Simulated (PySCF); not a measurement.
Screening by computed properties: pick the candidate that meets the target.

Species are written as SMILES; each is one conformer at its optimised geometry, gas phase, non-relativistic unless stated. Electronic properties by PySCF.

Dipoles, sizes and rotational constants follow the conformer. The torsions of the flexible species, by atom-mapped SMILES:
- `[CH2:1]=[C:2]=[CH:3]/[CH:4]=[CH:5]/[C:6]#[N:7]`: C2–C3–C4–C5 180°
- `[CH2:1]=[CH:2][O:3][SiH2:4][CH2:5][CH:6]=[O:7]`: C1–C2–O3–Si4 7°, C2–O3–Si4–C5 -57°, O3–Si4–C5–C6 101°, Si4–C5–C6–O7 -89°
- `[OH:1][c:2]1[cH:3][s:4][c:5]2[cH:6][cH:7][nH:8][c:9]12`: H–O1–C2–C3 0°

Question: Wanted: lowest triplet excitation (Tamm–Dancoff) between 4 eV and 4.4 eV (TDA wB97X-D/def2-SVPD) and lowest singlet excitation above 5 eV (TDDFT wB97X-D/def2-SVPD), at GFN2-xTB geometries. Which candidate meets both?
A. `C=C=C=C(C)C#N`
B. `C=C=C/C=C/C#N`
C. `C1=CNC=N1`
D. `C[C@H]1C=C1Cl`
E. `C=CO[SiH2]CC=O`

Answer: D. Computed values:
```csv
species,lowest triplet excitation (Tamm–Dancoff),lowest singlet excitation
C=C=C=C(C)C#N,2.45 eV,4.00 eV
C=C=C/C=C/C#N,2.97 eV,5.23 eV
C=CO[SiH2]CC=O,3.87 eV,4.40 eV
C[C@H]1C=C1Cl,4.11 eV,6.24 eV
C1=CNC=N1,4.71 eV,6.60 eV
```

Question: Wanted: dipole moment above 3 D (wB97X-D/def2-SVPD) and static isotropic polarisability above 85 au (wB97X-D/def2-SVPD), at GFN2-xTB geometries. Which candidate meets both?
A. `Oc1csc2cc[nH]c12`
B. `C[C@H]1C=C1Cl`
C. `c1c[nH]cn1`
D. `C=CO[SiH2]CC=O`
E. `C=C=C/C=C/C#N`

Answer: E. Computed values:
```csv
species,dipole moment,static isotropic polarisability
C[C@H]1C=C1Cl,1.17 D,59.9 au
Oc1csc2cc[nH]c12,2.03 D,96.3 au
C=CO[SiH2]CC=O,2.48 D,78.6 au
c1c[nH]cn1,3.80 D,46.0 au
C=C=C/C=C/C#N,5.29 D,90.6 au
```

Run times: 6 timed runs behind this (TDDFT wB97X-D/def2-SVPD; inputs of 9 to 15 atoms) needed 8.2 to 79 s of wall time each (median 27 s), on one thread of various Arm Neoverse processors (where recorded). Some hosts were shared with other jobs, which can slow a run.
